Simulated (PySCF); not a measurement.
PySCF input (HF/def2-TZVPD):

```python
from pyscf import gto, scf, dft

mol = gto.M(
    atom='''
    O    -0.00000000   -0.00000000   -0.89733765
    Si    0.00000000    0.00000000    0.64592666
    H    -0.00000000   -0.00000000   -1.86427210
    ''',
    basis='def2-tzvpd',
    charge=1,
    spin=0,
    verbose=4,
)

mf = scf.RHF(mol).density_fit(auxbasis='def2-universal-jkfit')
mf.conv_tol = 1e-9
mf.max_cycle = 100
mf.max_memory = 1500
mf.kernel()
if not mf.converged:
    mf = mf.newton()
    mf.kernel(mf.make_rdm1())
mf.analyze()
```

Output:

```
PySCF version 2.14.0

[INPUT] verbose = 4
[INPUT] num. atoms = 3
[INPUT] num. electrons = 22
[INPUT] charge = 1
[INPUT] spin (= nelec alpha-beta = 2S) = 0
[INPUT] symmetry False subgroup None
[INPUT] Mole.unit = angstrom
[INPUT] Symbol           X                Y                Z      unit          X                Y                Z       unit  Magmom
[INPUT]  1 O      0.000000000000   0.000000000000  -0.897337650000 AA    0.000000000000   0.000000000000  -1.695722399761 Bohr   0.0
[INPUT]  2 Si     0.000000000000   0.000000000000   0.645926660000 AA    0.000000000000   0.000000000000   1.220624483955 Bohr   0.0
[INPUT]  3 H      0.000000000000   0.000000000000  -1.864272100000 AA    0.000000000000   0.000000000000  -3.522963690668 Bohr   0.0

nuclear repulsion = 45.7337477350884
number of shells = 34
number of NR pGTOs = 135
number of NR cGTOs = 92
basis = def2-tzvpd
ecp = {}

******** <class 'pyscf.df.df_jk.DFRHF'> ********
method = DFRHF
initial guess = minao
damping factor = 0
level_shift factor = 0
DIIS = <class 'pyscf.scf.diis.CDIIS'>
diis_start_cycle = 1
diis_space = 8
diis_damp = 0
SCF conv_tol = 1e-09
SCF conv_tol_grad = None
SCF max_cycles = 100
direct_scf = False
Set gradient conv threshold to 3.16228e-05
Initial guess from minao.
******** <class 'pyscf.df.df.DF'> ********
auxbasis = def2-universal-jkfit
init E= -364.417271235297
  HOMO = -0.374514133226462  LUMO = -0.0235298202398068  gap/eV = 9.55077
cycle= 1 E= -364.125719854286  delta_E= 0.292  |g|= 0.442  |ddm|=  1.2
  HOMO = -0.736515505097943  LUMO = -0.222598062063067  gap/eV = 13.98441
cycle= 2 E= -364.159930896078  delta_E= -0.0342  |g|= 0.274  |ddm|= 0.568
  HOMO = -0.72280522856682  LUMO = -0.206944521973225  gap/eV = 14.03728
cycle= 3 E= -364.172815514727  delta_E= -0.0129  |g|= 0.0474  |ddm|= 0.147
  HOMO = -0.712091917760269  LUMO = -0.194519879046165  gap/eV = 14.08385
cycle= 4 E= -364.173406263237  delta_E= -0.000591  |g|= 0.00806  |ddm|= 0.0639
  HOMO = -0.712512847282227  LUMO = -0.194547487941804  gap/eV = 14.09456
cycle= 5 E= -364.173430247998  delta_E= -2.4e-05  |g|= 0.00199  |ddm|= 0.0122
  HOMO = -0.712501820324675  LUMO = -0.194503313400125  gap/eV = 14.09546
cycle= 6 E= -364.173432272598  delta_E= -2.02e-06  |g|= 0.000357  |ddm|= 0.00376
  HOMO = -0.712498729987544  LUMO = -0.194503429926184  gap/eV = 14.09537
cycle= 7 E= -364.173432370659  delta_E= -9.81e-08  |g|= 9.67e-05  |ddm|= 0.000736
  HOMO = -0.712495365729716  LUMO = -0.194506183118192  gap/eV = 14.09520
cycle= 8 E= -364.1734323752  delta_E= -4.54e-09  |g|= 1.04e-05  |ddm|= 0.000167
  HOMO = -0.712494820401503  LUMO = -0.194506031077847  gap/eV = 14.09519
cycle= 9 E= -364.173432375253  delta_E= -5.31e-11  |g|= 1.36e-06  |ddm|= 2.09e-05
  HOMO = -0.71249492816262  LUMO = -0.194506157737705  gap/eV = 14.09519
Extra cycle  E= -364.173432375254  delta_E= -1.14e-12  |g|= 5.04e-07  |ddm|= 2.08e-06
converged SCF energy = -364.173432375254
**** SCF Summaries ****
Total Energy =                        -364.173432375253810
Nuclear Repulsion Energy =              45.733747735088421
One-electron Energy =                 -589.377322826069417
Two-electron Energy =                  179.470142715727235
Two-electron Coulomb Energy =          208.200650712032711
DFT Exchange-Correlation Energy =      -28.730507996305477
HOMO-LUMO gap [eV] =                    14.095192386057517
**** MO energy ****
MO #1   energy= -69.1299558454829  occ= 2
MO #2   energy= -20.8501855212714  occ= 2
MO #3   energy= -6.47008757316195  occ= 2
MO #4   energy= -4.57047277539938  occ= 2
MO #5   energy= -4.56926124161606  occ= 2
MO #6   energy= -4.56926124161602  occ= 2
MO #7   energy= -1.63102174282389  occ= 2
MO #8   energy= -1.07919794406625  occ= 2
MO #9   energy= -0.818289761890509 occ= 2
MO #10  energy= -0.818289761890504 occ= 2
MO #11  energy= -0.71249492816262  occ= 2
MO #12  energy= -0.194506157737705 occ= 0
MO #13  energy= -0.194506157737652 occ= 0
MO #14  energy= -0.110826863486363 occ= 0
MO #15  energy= -0.0786920271754971 occ= 0
MO #16  energy= -0.0474588488636881 occ= 0
MO #17  energy= -0.0317874388316612 occ= 0
MO #18  energy= -0.0317874388316577 occ= 0
MO #19  energy= -0.0174171600937815 occ= 0
MO #20  energy= -0.0174171600937292 occ= 0
MO #21  energy= 0.0261877245248144 occ= 0
MO #22  energy= 0.0261877245248283 occ= 0
MO #23  energy= 0.0591308423743662 occ= 0
MO #24  energy= 0.0711057375799236 occ= 0
MO #25  energy= 0.091123385624178  occ= 0
MO #26  energy= 0.116772132077371  occ= 0
MO #27  energy= 0.116772132077451  occ= 0
MO #28  energy= 0.200269827710057  occ= 0
MO #29  energy= 0.217013264672248  occ= 0
MO #30  energy= 0.217013264672264  occ= 0
MO #31  energy= 0.221124296442248  occ= 0
MO #32  energy= 0.221124296442249  occ= 0
MO #33  energy= 0.263618211605738  occ= 0
MO #34  energy= 0.303274411689801  occ= 0
MO #35  energy= 0.303274411689822  occ= 0
MO #36  energy= 0.321174654671075  occ= 0
MO #37  energy= 0.321174654671079  occ= 0
MO #38  energy= 0.369970317566249  occ= 0
MO #39  energy= 0.44989458406733   occ= 0
MO #40  energy= 0.54704043942234   occ= 0
MO #41  energy= 0.553037999442257  occ= 0
MO #42  energy= 0.553037999442318  occ= 0
MO #43  energy= 0.659732947733221  occ= 0
MO #44  energy= 0.659732947733282  occ= 0
MO #45  energy= 0.794399993910126  occ= 0
MO #46  energy= 0.924857823902416  occ= 0
MO #47  energy= 0.932494282318565  occ= 0
MO #48  energy= 0.932494282318591  occ= 0
MO #49  energy= 0.995827126939067  occ= 0
MO #50  energy= 0.995827126939094  occ= 0
MO #51  energy= 1.00676546093336   occ= 0
MO #52  energy= 1.00676546093339   occ= 0
MO #53  energy= 1.0535916953361    occ= 0
MO #54  energy= 1.05359169533613   occ= 0
MO #55  energy= 1.08993227988279   occ= 0
MO #56  energy= 1.12059574034749   occ= 0
MO #57  energy= 1.16086045594003   occ= 0
MO #58  energy= 1.16086045594003   occ= 0
MO #59  energy= 1.40036178243105   occ= 0
MO #60  energy= 1.52912462235567   occ= 0
MO #61  energy= 1.52912462235569   occ= 0
MO #62  energy= 1.69754610366745   occ= 0
MO #63  energy= 1.73399077552202   occ= 0
MO #64  energy= 1.73399077552206   occ= 0
MO #65  energy= 1.7415740795014    occ= 0
MO #66  energy= 1.74157407950146   occ= 0
MO #67  energy= 2.17706130981561   occ= 0
MO #68  energy= 2.5298890526407    occ= 0
MO #69  energy= 2.52988905264074   occ= 0
MO #70  energy= 2.81696550012546   occ= 0
MO #71  energy= 2.96352834438085   occ= 0
MO #72  energy= 2.96352834438087   occ= 0
MO #73  energy= 3.29574093895955   occ= 0
MO #74  energy= 3.83228824793151   occ= 0
MO #75  energy= 4.24247378120464   occ= 0
MO #76  energy= 5.28955044667288   occ= 0
MO #77  energy= 5.2895504466729    occ= 0
MO #78  energy= 5.31309249011288   occ= 0
MO #79  energy= 5.3130924901129    occ= 0
MO #80  energy= 5.63354703645594   occ= 0
MO #81  energy= 5.63354703645596   occ= 0
MO #82  energy= 6.49147230372141   occ= 0
MO #83  energy= 6.49147230372146   occ= 0
MO #84  energy= 6.61616750134753   occ= 0
MO #85  energy= 6.61616750134758   occ= 0
MO #86  energy= 6.65309348026403   occ= 0
MO #87  energy= 6.89671798306216   occ= 0
MO #88  energy= 6.9043764252469    occ= 0
MO #89  energy= 6.90437642524693   occ= 0
MO #90  energy= 7.51121002243364   occ= 0
MO #91  energy= 11.2034682480829   occ= 0
MO #92  energy= 45.2987571423399   occ= 0
 ** Mulliken pop on meta-lowdin orthogonal AOs  **
 ** Mulliken pop  **
pop of  0 O 1s            1.99999
pop of  0 O 2s            1.54846
pop of  0 O 3s            0.00106
pop of  0 O 4s            0.00225
pop of  0 O 5s            0.00049
pop of  0 O 6s            0.00001
pop of  0 O 2px           1.81273
pop of  0 O 2py           1.81273
pop of  0 O 2pz           1.49835
pop of  0 O 3px           0.00062
pop of  0 O 3py           0.00062
pop of  0 O 3pz           0.00272
pop of  0 O 4px           0.00387
pop of  0 O 4py           0.00387
pop of  0 O 4pz           0.00393
pop of  0 O 5px           0.00063
pop of  0 O 5py           0.00063
pop of  0 O 5pz           0.00151
pop of  0 O 3dxy          0.00000
pop of  0 O 3dyz          0.00162
pop of  0 O 3dz^2         0.00460
pop of  0 O 3dxz          0.00162
pop of  0 O 3dx2-y2       0.00000
pop of  0 O 4dxy          0.00000
pop of  0 O 4dyz          0.00026
pop of  0 O 4dz^2         0.00057
pop of  0 O 4dxz          0.00026
pop of  0 O 4dx2-y2       0.00000
pop of  0 O 5dxy          0.00000
pop of  0 O 5dyz          0.00015
pop of  0 O 5dz^2         0.00090
pop of  0 O 5dxz          0.00015
pop of  0 O 5dx2-y2       0.00000
pop of  0 O 4f-3          0.00000
pop of  0 O 4f-2          0.00000
pop of  0 O 4f-1          0.00065
pop of  0 O 4f+0          0.00178
pop of  0 O 4f+1          0.00065
pop of  0 O 4f+2          0.00000
pop of  0 O 4f+3          0.00000
pop of  1 Si 1s           2.00000
pop of  1 Si 2s           1.99993
pop of  1 Si 3s           1.75880
pop of  1 Si 4s           0.00273
pop of  1 Si 5s           0.00127
pop of  1 Si 6s           0.00036
pop of  1 Si 2px          1.99999
pop of  1 Si 2py          1.99999
pop of  1 Si 2pz          1.99999
pop of  1 Si 3px          0.16016
pop of  1 Si 3py          0.16016
pop of  1 Si 3pz          0.59454
pop of  1 Si 4px          0.00424
pop of  1 Si 4py          0.00424
pop of  1 Si 4pz          0.00734
pop of  1 Si 5px          0.00003
pop of  1 Si 5py          0.00003
pop of  1 Si 5pz          0.00256
pop of  1 Si 6px          0.00000
pop of  1 Si 6py          0.00000
pop of  1 Si 6pz          0.00016
pop of  1 Si 3dxy         0.00000
pop of  1 Si 3dyz         0.01221
pop of  1 Si 3dz^2        0.01079
pop of  1 Si 3dxz         0.01221
pop of  1 Si 3dx2-y2      0.00000
pop of  1 Si 4dxy         0.00000
pop of  1 Si 4dyz         0.00143
pop of  1 Si 4dz^2        0.00072
pop of  1 Si 4dxz         0.00143
pop of  1 Si 4dx2-y2      0.00000
pop of  1 Si 5dxy         0.00000
pop of  1 Si 5dyz         0.00014
pop of  1 Si 5dz^2        0.00161
pop of  1 Si 5dxz         0.00014
pop of  1 Si 5dx2-y2      0.00000
pop of  1 Si 4f-3         0.00000
pop of  1 Si 4f-2         0.00000
pop of  1 Si 4f-1         0.00067
pop of  1 Si 4f+0         0.00029
pop of  1 Si 4f+1         0.00067
pop of  1 Si 4f+2         0.00000
pop of  1 Si 4f+3         0.00000
pop of  2 H 1s            0.53566
pop of  2 H 2s            0.00765
pop of  2 H 3s            0.00673
pop of  2 H 2px           0.00038
pop of  2 H 2py           0.00038
pop of  2 H 2pz           0.00138
pop of  2 H 3px           0.00023
pop of  2 H 3py           0.00023
pop of  2 H 3pz           0.00087
 ** Mulliken atomic charges  **
charge of    0O =     -0.70766
charge of    1Si =      1.26115
charge of    2H =      0.44651

WARN: System has nonzero charge 1; the dipole moment is origin-dependent.
Location of origin: [0. 0. 0.]

Dipole moment(X, Y, Z, Debye):  0.00000,  0.00000,  0.43733
```
